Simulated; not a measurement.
`CC(F)[SiH3]` + `CCl` → `CC([SiH3])CCl` + H–F  (formal exchange of groups at a C–F bond)

Program: an electronic-structure code. Geometries: PBE0-D4/def2-TZVP. ΔE: electronic, gas phase. CCSD(T)/CBS is the MP2 limit (def2-TZVPP, def2-QZVPP) plus CCSD(T) − MP2 in def2-TZVPP, frozen cores. This one scheme is used for every species. DFT in def2-TZVPP. B3LYP here is the variant with VWN-RPA as its local correlation; programs differ in this. Each species was taken in one conformer, which may not be the lowest.

`CC(F)[SiH3]`:

Cartesian coordinates in Å:
```
C -0.662 1.240 0.207
C 0.510 0.299 0.346
F 0.741 0.057 1.708
Si 0.268 -1.382 -0.509
H -1.578 0.789 0.595
H -0.475 2.168 0.754
H -0.821 1.490 -0.845
H 1.418 0.778 -0.041
H 0.106 -1.155 -1.971
H -0.955 -2.035 0.027
H 1.449 -2.249 -0.272
```

`CCl`:

Z-matrix (Å, degrees):
```
C
Cl 1 1.773
H 1 1.088 2 108.6
H 1 1.087 2 108.7 3 -120.0
H 1 1.088 2 108.7 3 120.0
```

`CC([SiH3])CCl`:

Cartesian coordinates in Å:
```
C 1.101 0.635 -0.816
C -0.149 -0.125 -0.384
Si 0.270 -1.406 0.943
C -1.246 0.784 0.121
Cl -1.848 1.912 -1.142
H 0.865 1.354 -1.603
H 1.867 -0.043 -1.198
H 1.535 1.189 0.022
H -0.542 -0.692 -1.238
H -0.942 -2.178 1.329
H 0.808 -0.726 2.153
H 1.300 -2.342 0.419
H -2.121 0.225 0.453
H -0.899 1.414 0.941
```

H–F:

Cartesian coordinates in Å:
```
F 0.280 0.194 -0.309
H -0.280 -0.194 0.309
```

```
             level  ΔE (kJ/mol)  difference from CCSD(T)/CBS
            PBE-D4        -52.9                         13.3
         r2SCAN-D4        -50.1                         16.1
           ωB97M-V        -52.7                         13.5
             B3LYP        -32.8                         33.4
     HF/def2-TZVPP        -29.0                         37.2
CCSD(T)/def2-TZVPP        -63.5                          2.7
     HF/def2-QZVPP        -28.9                         37.3
    MP2/def2-QZVPP        -79.6                        -13.4
SCS-MP2/def2-QZVPP        -65.8                          0.4
     MP2/CBS(def2)        -80.8                        -14.6
       CCSD(T)/CBS        -66.2                            0
```

Largest T1 diagnostic among the species: 0.011.

The D4 term adds −14.7 kJ/mol with B3LYP and −8.2 kJ/mol with PBE0; it sums over pairs of atoms, weighted by their polarisabilities, and B3LYP, whose exchange is more repulsive, gets the larger term. In def2-TZVPP, CCSD(T) changes the Hartree–Fock value by −34.5 kJ/mol (the triples alone add −4.2 kJ/mol) and MP2 changes it by −49.0 kJ/mol. From PBE to PBE0 (25 % exact exchange), in def2-TZVPP and without D4, ΔE moves by −6.2 kJ/mol.

CCSD(T)/CBS has its own doubt, a few kJ/mol and more with outer-core shells, so smaller differences from it don't rank the levels.

Wall-clock times of runs on species here (2 to 14 atoms): PBE-D4/def2-TZVPP single point (4 runs), 0.2 to 3.7 s each on 2 to 4 threads; r2SCAN-D4/def2-TZVPP single point (4 runs), 0.5 to 7.5 s each on 2 to 4 threads; wB97M-V/def2-TZVPP single point (4 runs), 0.55 to 18 s each on 2 to 4 threads; PBE0-D4/def2-TZVP relaxation (4 runs), 0.76 to 29 s each on 2 to 4 threads; PBE0-D4/def2-TZVP vibrational analysis (3 runs), 1.2 s to 3.2 min each on 2 threads; CCSD(T)/def2-TZVPP single point (4 runs), 0.25 s to 11 min each on 2 to 4 threads. They ran on Arm Neoverse V1 or Arm Neoverse V2 (where recorded). Some hosts were shared, so the times are rough. The program was a development build.
